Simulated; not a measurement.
Results of a calculation; reference values are marked as such.
All-electron atom: the nobelium ion No+ in [Rn] 5f14 7s1. Code: a radial shooting solver on a logarithmic mesh with Libxc functionals. Model: scalar-relativistic Kohn-Sham, revPBE, spin-polarised, spherical densities, point nucleus; open shells are filled with parallel spins first (spin-orbit coupling, left out, can overturn this in heavy ions).

Radial electron density D(r) = 4 pi r^2 rho(r):

| r (bohr) | D(r) (e/bohr) | spin D(r) |
|---|---|---|
| 0.002419 | 95.61 | 0.00188 |
| 0.002816 | 107.6 | 0.00203 |
| 0.003305 | 120.2 | 0.00214 |
| 0.003879 | 131.8 | 0.00218 |
| 0.004552 | 141.8 | 0.00211 |
| 0.005341 | 149.1 | 0.00192 |
| 0.006268 | 153.0 | 0.00158 |
| 0.007356 | 152.9 | 0.00111 |
| 0.008563 | 149.4 | 0.000589 |
| 0.01005 | 143.1 | 0.0000429 |
| 0.01179 | 136.3 | -0.000358 |
| 0.01384 | 132.1 | -0.000440 |
| 0.01624 | 133.6 | -0.0000514 |
| 0.01906 | 143.1 | 0.000850 |
| 0.02236 | 160.4 | 0.00210 |
| 0.02604 | 180.7 | 0.00322 |
| 0.03055 | 199.2 | 0.00377 |
| 0.03585 | 207.2 | 0.00320 |
| 0.04208 | 200.7 | 0.00162 |
| 0.04938 | 183.5 | 0.0000477 |
| 0.05794 | 167.4 | -0.0000301 |
| 0.068 | 165.2 | 0.00210 |
| 0.07916 | 179.0 | 0.00481 |
| 0.0929 | 198.2 | 0.00509 |
| 0.109 | 201.8 | 0.000630 |
| 0.1279 | 180.2 | -0.00564 |
| 0.1501 | 148.1 | -0.00706 |
| 0.1762 | 132.1 | -0.00158 |
| 0.2067 | 140.9 | 0.00298 |
| 0.2407 | 152.8 | -0.000481 |
| 0.2824 | 142.9 | -0.00500 |
| 0.3315 | 108.3 | 0.00461 |
| 0.389 | 73.12 | 0.0224 |
| 0.4565 | 56.82 | 0.0190 |
| 0.5357 | 55.59 | -0.0133 |
| 0.6286 | 54.29 | -0.0348 |
| 0.7318 | 46.82 | -0.0121 |
| 0.8588 | 35.90 | 0.0331 |
| 1.008 | 26.52 | 0.0430 |
| 1.183 | 19.55 | 0.00533 |
| 1.388 | 13.92 | -0.0242 |
| 1.629 | 9.092 | 0.0202 |
| 1.911 | 5.306 | 0.147 |
| 2.225 | 2.898 | 0.290 |
| 2.611 | 1.473 | 0.391 |
| 3.064 | 0.7825 | 0.402 |
| 3.596 | 0.4430 | 0.330 |
| 4.22 | 0.2435 | 0.215 |
| 4.952 | 0.1171 | 0.111 |
| 5.811 | 0.04625 | 0.0452 |
| 6.765 | 0.01506 | 0.0149 |
| 7.939 | 0.003342 | 0.00332 |
| 9.316 | 0.0004973 | 0.000496 |

D(r) has 5 maxima, at r = 0.00679, 0.0361, 0.103, 0.247, 0.562 bohr, and minima at 0.0145, 0.0643, 0.179, 0.498 bohr, inside which lie 1.81, 10.72, 30.33, 63.29 electrons.

Run time: the calculation behind this took 0.54 s of wall time on one thread (processor not recorded).
